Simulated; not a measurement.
Harmonic frequencies (cm⁻¹) at PBE0-D4/def2-TZVP from the program: 78, 129, 165, 183, 502, 639, 681, 697, 815, 1030, 1079, 1414, 2410, 3087, 3154.

Each molecule was computed in one conformer, which needn't be the lowest.

Problem. Which molecule is it?
A. `FB1BC1`
B. `[F][Zn][CH2][SeH]`
C. `OC=C(F)F`
D. `OB[Si](F)(F)Cl`

Solution. B.

Wall times of runs on species here: PBE0-D4/def2-TZVP vibrational analysis (4 runs), 58 s to 2.5 min each. They ran on 2 to 4 threads of Arm Neoverse V1 (where recorded). Some shared hosts; development build.
